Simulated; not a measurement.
The europium ion Eu+, 62 electrons, occupied as [Xe] 4f5.5 5d1 6s0.5 6p1 (fractional occupations, a model configuration).

Calculated with a radial shooting solver on a logarithmic mesh with Libxc functionals: scalar-relativistic Kohn-Sham, SCAN, spin-polarised, spherical densities, finite nucleus; open shells are filled with parallel spins first (spin-orbit coupling, left out, can overturn this in heavy ions); meta-GGA in the generalised Kohn-Sham scheme; Fermi nuclear charge, rms radius 5.1115 fm.

Energy parts (eV):
total: -295099.72
kinetic: 316133.34
electron-nucleus: -718140.42
Hartree: 113510.83
exchange-correlation: -6603.46

Orbitals (lengths in bohr, moments of r in powers of bohr):
orbital  occ.  eigenvalue (eV)      <r>
1s up       1        -48453.59  0.02232
1s down     1        -48453.57  0.02232
2s up       1        -7994.273  0.09506
2s down     1        -7994.150  0.09506
2p up       3        -7120.437  0.08390
2p down     3        -7120.337  0.08389
3s up       1        -1785.496   0.2493
3s down     1        -1782.970   0.2490
3p up       3        -1511.575   0.2480
3p down     3        -1508.970   0.2477
3d up       5        -1145.440   0.2262
3d down     5        -1143.300   0.2259
4s up       1        -376.1898   0.5646
4s down     1        -370.1876   0.5650
4p up       3        -285.3668   0.5971
4p down     3        -279.3185   0.5976
4d up       5        -158.6044   0.6493
4d down     5        -152.3596   0.6509
5s up       1         -60.2513    1.337
5s down     1         -58.0406    1.364
5p up       3         -37.6273    1.555
5p down     3         -35.7069    1.568
4f up     5.5         -22.1941   0.8505
5d up       1         -11.4784    2.375
6s up     0.5         -11.4581    3.475
6p up       1          -7.2019    4.318

The highest occupied level is 6p up at -7.202 eV. Spin moment in Bohr magnetons: 8.

Empty levels of this run are not shown, since the potential may be unsettled where no density lies.

Timing: the calculation behind this took 0.37 s on one thread (processor not recorded).
